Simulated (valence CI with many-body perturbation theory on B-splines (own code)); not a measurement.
# Energy levels of Ds¹⁰⁵⁺

Computed by relativistic CI+MBPT: three valence electrons over a frozen Dirac-Fock core [He], a basis of 11 s, 11 p, 10 d, 8 f, 5 g, 2 h functions for each j, with the one-electron correlation potential Σ1, the two-electron term Σ2, the three-electron term Σ3, Breit, model QED; selected CI, second order for the rest, scaled by the run's own slope (own B-spline code, finite nucleus).

The last digits are not significant, and no measured levels were compared; by estimate large intervals hold to a few tenths of a per cent, small ones and those within an open d or f shell to about a per cent.

Levels 1 to 45 of 205, with energies above the lowest level, (2s^2 2p1/2) J=1/2. "Leading %" is the weight of the configuration and term that name the level; weights of strongly mixed levels are sums over their largest components and can fall short. In the jj column 3d3/2^4 stands for four electrons in 3d with j = 3/2.

```tsv
No.	Configuration	Term	J	E (eV)	Leading %	Leading jj	Second component	g
1	2s²2p	²P°	1/2	0	100	2s^2 2p1/2 (100 %)		0.530
2	2s2p²	⁴P	1/2	512	46	2s 2p1/2^2 (100 %)	33 % 2s2p² ²S	1.888
3	2s²2p	²P°	3/2	10341	99	2s^2 2p3/2 (99 %)		1.249
4	2s2p²	⁴P	3/2	10672	89	2s 2p1/2 2p3/2 (100 %)	7 % 2s2p² ²D	1.562
5	2s2p²	²D	5/2	10708	66	2s 2p1/2 2p3/2 (100 %)	34 % 2s2p² ⁴P	1.233
6	2s2p²	²D	3/2	10856	60	2s 2p1/2 2p3/2 (100 %)	40 % 2s2p² ²P	0.924
7	2s2p²	²P	1/2	10861	67	2s 2p1/2 2p3/2 (100 %)	33 % 2s2p² ⁴P	1.274
8	2p³	²P°	3/2	11370	50	2p1/2^2 2p3/2 (99 %)	27 % 2p³ ²D°	1.253
9	2s2p²	⁴P	5/2	21045	66	2s 2p3/2^2 (100 %)	34 % 2s2p² ²D	1.371
10	2s2p²	²S	1/2	21245	67	2s 2p3/2^2 (100 %)	22 % 2s2p² ⁴P	1.862
11	2s2p²	²P	3/2	21248	56	2s 2p3/2^2 (100 %)	33 % 2s2p² ²D	1.125
12	2p³	⁴S°	3/2	21610	56	2p1/2 2p3/2^2 (100 %)	44 % 2p³ ²D°	1.393
13	2p³	²D°	5/2	21622	100	2p1/2 2p3/2^2 (100 %)		1.106
14	2p³	²P°	1/2	21737	100	2p1/2 2p3/2^2 (100 %)		0.530
15	2s²3s	²S	1/2	29389	98	2s^2 3s (98 %)		1.946
16	2s²3p	²P°	1/2	29541	96	2s^2 3p1/2 (96 %)		0.620
17	2s2p3s	⁴P°	1/2	29701	87	2s 2p1/2 3s (99 %)	12 % 2s2p3s ²P°	2.338
18	2s2p3s	⁴P°	3/2	29731	56	2s 2p1/2 3s (100 %)	44 % 2s2p3s ²P°	1.452
19	2s2p3s	²P°	1/2	29809	96	2s 2p1/2 3s (98 %)		0.555
20	2s2p3p	⁴D	1/2	29821	72	2s 2p1/2 3p1/2 (100 %)	22 % 2s2p3p ²P	0.189
21	2s2p3p	⁴D	3/2	29849	38	2s 2p1/2 3p1/2 (100 %)	36 % 2s2p3p ²D	1.006
22	2s2p3p	⁴P	1/2	29968	44	2s 2p1/2 3p1/2 (99 %)	32 % 2s2p3p ²S	1.825
23	2p²3s	⁴P	1/2	30296	44	2p1/2^2 3s (98 %)	32 % 2p²3s ²S	1.949
24	2p²3p	²P°	1/2	30400	48	2p1/2^2 3p1/2 (98 %)	37 % 2p²3p ⁴D°	0.610
25	2p³	²P°	3/2	32065	50	2p3/2^3 (100 %)	28 % 2p³ ²D°	1.246
26	2s²3p	²P°	3/2	32599	98	2s^2 3p3/2 (98 %)		1.296
27	2s²3d	²D	3/2	32686	98	2s^2 3d3/2 (98 %)		0.763
28	2s2p3p	⁴P	3/2	32908	33	2s 2p1/2 3p3/2 (100 %)	26 % 2s2p3p ⁴D	1.384
29	2s2p3p	²D	5/2	32941	43	2s 2p1/2 3p3/2 (100 %)	40 % 2s2p3p ⁴D	1.260
30	2s2p3p	²D	3/2	32954	43	2s 2p1/2 3p3/2 (100 %)	26 % 2s2p3p ²P	1.182
31	2s2p3p	²P	1/2	32959	45	2s 2p1/2 3p3/2 (100 %)	22 % 2s2p3p ²S	1.357
32	2s2p3d	⁴F°	3/2	32982	65	2s 2p1/2 3d3/2 (100 %)	15 % 2s2p3d ²D°	0.587
33	2s2p3d	²F°	5/2	33015	40	2s 2p1/2 3d3/2 (100 %)	35 % 2s2p3d ⁴F°	0.941
34	2s2p3d	²P°	3/2	33035	30	2s 2p1/2 3d3/2 (100 %)	27 % 2s2p3d ²D°	1.058
35	2s2p3d	⁴D°	1/2	33042	51	2s 2p1/2 3d3/2 (100 %)	44 % 2s2p3d ²P°	0.466
36	2s²3d	²D	5/2	33329	98	2s^2 3d5/2 (98 %)		1.166
37	2p²3p	²P°	3/2	33478	37	2p1/2^2 3p3/2 (97 %)	18 % 2p²3p ⁴D°	1.294
38	2p²3d	²D	3/2	33546	44	2p1/2^2 3d3/2 (98 %)	31 % 2p²3d ⁴F	0.762
39	2s2p3d	⁴P°	5/2	33628	33	2s 2p1/2 3d5/2 (100 %)	31 % 2s2p3d ⁴D°	1.280
40	2s2p3d	²F°	7/2	33661	44	2s 2p1/2 3d5/2 (100 %)	34 % 2s2p3d ⁴F°	1.177
41	2s2p3d	²F°	5/2	33678	43	2s 2p1/2 3d5/2 (100 %)	28 % 2s2p3d ²D°	1.053
42	2s2p3d	²P°	3/2	33686	39	2s 2p1/2 3d5/2 (99 %)	29 % 2s2p3d ²D°	1.148
43	2p²3d	²D	5/2	34195	38	2p1/2^2 3d5/2 (98 %)	17 % 2p²3d ⁴D	1.166
44	2s²4s	²S	1/2	39227	98	2s^2 4s (98 %)		1.973
45	2s²4p	²P°	1/2	39284	98	2s^2 4p1/2 (98 %)		0.637
```

The ionisation energy to 2s² ¹S0 of the next ion comes out as 50641 eV (NIST: 50700 ± 600 eV (theoretical)). All 205 levels together are meant to be complete up to 46230 eV.

The calculation behind this took 1.8 min of wall time on one thread of Arm Neoverse V1. The host was shared, so the time is rough.
